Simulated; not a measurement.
**Counterpoise correction, worked out**

The pair of CH$_{4}$S (SMILES CS, atoms 1–6) and C$_{6}$H$_{6}$ (SMILES c1ccccc1, atoms 7–18), both closed shells, in one local arrangement (a lower one may exist), relaxed at PBE0-D4/def2-TZVP:

```
18
angstrom
C 0.2750 0.4984 -2.7514
S -0.0278 -1.2428 -2.3860
H -0.5602 1.1207 -2.4322
H 0.3773 0.5756 -3.8342
H 1.1965 0.8457 -2.2857
H -0.1145 -1.1152 -1.0524
C -1.2753 -0.7572 1.4379
C -0.0525 -1.3751 1.6600
C 1.1274 -0.6746 1.4504
C 1.0841 0.6446 1.0228
C -0.1388 1.2631 0.8032
C -1.3183 0.5620 1.0085
H -2.1966 -1.3064 1.5940
H -0.0187 -2.4067 1.9910
H 2.0823 -1.1597 1.6163
H 2.0057 1.1913 0.8587
H -0.1723 2.2936 0.4680
H -2.2734 1.0428 0.8311
```

Basis: def2-TZVPPD; cores frozen in the correlated methods.

CCSD(T) total energies in eV:

| system | geometry | basis functions | energy |
| --- | --- | --- | --- |
| pair | pair | all | -18231.31429 |
| CH$_{4}$S | as in the pair | all (partner as ghosts) | -11923.18634 |
| C$_{6}$H$_{6}$ | as in the pair | all (partner as ghosts) | -6307.99497 |
| CH$_{4}$S | as in the pair | its own | -11923.16509 |
| C$_{6}$H$_{6}$ | as in the pair | its own | -6307.96434 |
| CH$_{4}$S | free (PBE0-D4 minimum) | its own | -11923.16568 |
| C$_{6}$H$_{6}$ | free (PBE0-D4 minimum) | its own | -6307.96346 |

(1) Work out the interaction energy with and without the counterpoise correction, the superposition error, and the binding energy from the relaxed fragments.

No T1 diagnostic of these runs exceeds 0.011. The restricted Hartree–Fock reference is unstable towards an unrestricted one at one or more of these structures.

Results:

(1) Without correction: -18231.31429 − (-11923.16509) − (-6307.96434) = -0.18486 eV.
With correction (each fragment in the whole basis): -18231.31429 − (-11923.18634) − (-6307.99497) = -0.13298 eV = -3.07 kcal/mol.
The superposition error is the difference, 0.05188 eV, 28 % of the uncorrected value: each fragment borrows its partner's functions.
Deformation from the free shapes: 0.00059 eV for CH$_{4}$S and -0.00088 eV for C$_{6}$H$_{6}$ (a small negative value is possible, since the free shapes are minima of another method).
Binding energy from relaxed fragments: -0.13298 + 0.00059 + (-0.00088) = -0.13327 eV = -3.07 kcal/mol (electronic, without zero-point energy; negative means bound). For comparison, the corrected interaction energy by CCSD(T) at an estimated basis limit (MP2 extrapolated from triple and quadruple zeta, plus CCSD(T) − MP2 in triple zeta) is -0.149 eV; triple zeta with the correction binds less.

For scale, one of the runs: CCSD(T)/def2-TZVPPD, 480 basis functions (an equivalent command: `dft run in.yaml --threads 4 --backend cuda`). The run took 84 s on 4 CPU threads and a share of one NVIDIA H100 (shared host), with 1 GiB of host memory at its peak.
